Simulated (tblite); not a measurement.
C₆H₃BrFN₃.
Atom-mapped SMILES: `[F:1][c:2]1[c:3]([Br:4])[cH:5][cH:6][c:7]2[cH:8][n:9][n:10][n:11]12` (hydrogens: H12 on C5; H13 on C6; H14 on C8)

Computed with GFN2-xTB (tblite), gas phase: L-BFGS steps from a force-field or distance-geometry start until the largest atomic force falls under 0.01 eV/Å.

Step 1: E = -868.5752 eV
```
atom  x, y, z in Å  |  force x, y, z in eV/Å
F1      1.2712    2.5046    0.3993   -0.495  -0.325  -0.111
C2      0.8831    1.2559    0.1305   -0.439  -0.374  -0.001
C3      1.8025    0.2458   -0.0156   -0.651  -0.207  -0.118
Br4     3.6528    0.5707    0.1155    0.079   0.138   0.041
C5      1.3646   -1.0803   -0.2903   -0.054  -0.178  -0.093
C6      0.0377   -1.3823   -0.4152    0.425   0.050   0.083
C7     -0.8942   -0.3522   -0.2566   -0.564   0.272   0.057
C8     -2.2978   -0.2331   -0.2881    0.887   0.087   0.009
N9     -2.6022    1.0440   -0.0512   -0.021  -0.287  -0.022
N10    -1.5541    1.7416    0.1326    0.565   0.317   0.055
N11    -0.4659    0.9553    0.0203    0.348  -0.014  -0.005
H12     2.0961   -1.8668   -0.4165    0.059   0.191   0.065
H13    -0.2861   -2.3946   -0.6165   -0.035   0.204   0.012
H14    -3.0085   -1.0091   -0.4755   -0.106   0.125   0.028
```

Step 2: E = -868.6040 eV
```
atom  x, y, z in Å  |  force x, y, z in eV/Å
F1      1.2631    2.4988    0.3975   -0.434  -0.247  -0.088
C2      0.8760    1.2514    0.1308   -0.144  -0.307   0.003
C3      1.7913    0.2401   -0.0180   -0.199   0.047  -0.042
Br4     3.6548    0.5730    0.1162   -0.117   0.108   0.026
C5      1.3654   -1.0816   -0.2914   -0.052  -0.225  -0.089
C6      0.0431   -1.3812   -0.4139   -0.058   0.116   0.061
C7     -0.8993   -0.3491   -0.2558    0.246  -0.041   0.023
C8     -2.2889   -0.2309   -0.2880    0.312  -0.222  -0.060
N9     -2.5976    1.0402   -0.0511    0.041   0.122   0.046
N10    -1.5478    1.7434    0.1327    0.362   0.235   0.040
N11    -0.4616    0.9571    0.0206   -0.108  -0.126  -0.038
H12     2.0967   -1.8637   -0.4154    0.132   0.102   0.046
H13    -0.2866   -2.3914   -0.6163   -0.023   0.191   0.014
H14    -3.0092   -1.0065   -0.4749    0.042   0.246   0.058
```

Step 3: E = -868.6246 eV
```
atom  x, y, z in Å  |  force x, y, z in eV/Å
F1      1.2486    2.4895    0.3943   -0.336  -0.106  -0.047
C2      0.8682    1.2428    0.1311   -0.022  -0.107   0.012
C3      1.7796    0.2364   -0.0206    0.255  -0.017  -0.020
Br4     3.6538    0.5767    0.1172   -0.266   0.086   0.014
C5      1.3655   -1.0865   -0.2939   -0.047  -0.050  -0.035
C6      0.0446   -1.3779   -0.4118   -0.109  -0.089  -0.002
C7     -0.8956   -0.3485   -0.2548    0.282  -0.044   0.013
C8     -2.2790   -0.2339   -0.2893    0.000   0.097   0.013
N9     -2.5917    1.0408   -0.0499    0.199   0.124   0.029
N10    -1.5372    1.7481    0.1333    0.050  -0.029  -0.012
N11    -0.4616    0.9563    0.0201   -0.205  -0.143  -0.033
H12     2.0998   -1.8594   -0.4138    0.211  -0.034   0.015
H13    -0.2875   -2.3854   -0.6159   -0.054   0.127   0.008
H14    -3.0084   -0.9995   -0.4732    0.042   0.184   0.044
```

Step 4: E = -868.6359 eV
```
atom  x, y, z in Å  |  force x, y, z in eV/Å
F1      1.2331    2.4817    0.3914   -0.232   0.053  -0.003
C2      0.8621    1.2356    0.1316    0.095  -0.115  -0.014
C3      1.7762    0.2325   -0.0228    0.280   0.040   0.006
Br4     3.6487    0.5808    0.1181   -0.259   0.082   0.012
C5      1.3649   -1.0899   -0.2960    0.079  -0.037  -0.011
C6      0.0450   -1.3782   -0.4106   -0.070  -0.061  -0.014
C7     -0.8905   -0.3479   -0.2538    0.145  -0.100  -0.011
C8     -2.2716   -0.2321   -0.2895   -0.177   0.085   0.021
N9     -2.5837    1.0420   -0.0489    0.035   0.144   0.009
N10    -1.5297    1.7500    0.1333   -0.032  -0.058  -0.010
N11    -0.4641    0.9537    0.0193    0.008  -0.107  -0.008
H12     2.1056   -1.8573   -0.4124    0.175  -0.059   0.001
H13    -0.2891   -2.3793   -0.6155   -0.107  -0.038  -0.019
H14    -3.0076   -0.9921   -0.4715    0.060   0.171   0.040
```

**Question.** Estimate the geometry and energy of step 5. (The exact step hangs on the optimiser's Hessian estimate; all steps are aligned on step 4, rigid shifts and turns removed.)

**Answer.** E = -868.6441 eV, largest force 0.197 eV/Å
```
atom  x, y, z in Å  |  force x, y, z in eV/Å
F1      1.2174    2.4772    0.3892   -0.146   0.094   0.015
C2      0.8592    1.2274    0.1316    0.145   0.027  -0.007
C3      1.7777    0.2305   -0.0244    0.188  -0.046  -0.002
Br4     3.6405    0.5854    0.1191   -0.142   0.095   0.017
C5      1.3662   -1.0935   -0.2977    0.113   0.003   0.011
C6      0.0451   -1.3791   -0.4098    0.061  -0.073  -0.024
C7     -0.8862   -0.3489   -0.2533   -0.088  -0.067  -0.017
C8     -2.2683   -0.2293   -0.2892   -0.136   0.136   0.041
N9     -2.5786    1.0450   -0.0481   -0.031   0.098  -0.010
N10    -1.5239    1.7511    0.1334   -0.023  -0.070  -0.007
N11    -0.4640    0.9499    0.0187    0.068  -0.083   0.005
H12     2.1129   -1.8566   -0.4114    0.125  -0.066  -0.009
H13    -0.2926   -2.3759   -0.6157   -0.124  -0.132  -0.033
H14    -3.0061   -0.9836   -0.4695   -0.010   0.083   0.019
```

The energy changes by -0.0082 eV. The first-order estimate −F·Δx gives -0.0115 eV and the mean of the old and new forces, exact on a quadratic surface, -0.0082 eV. The step makes an angle of 51° with the force vector and moves no atom by more than 0.016 Å.

The cost below is that of the whole relaxation. On one thread of an Arm Neoverse V1, no GPU, shared host, this took 0.17 s of wall time.
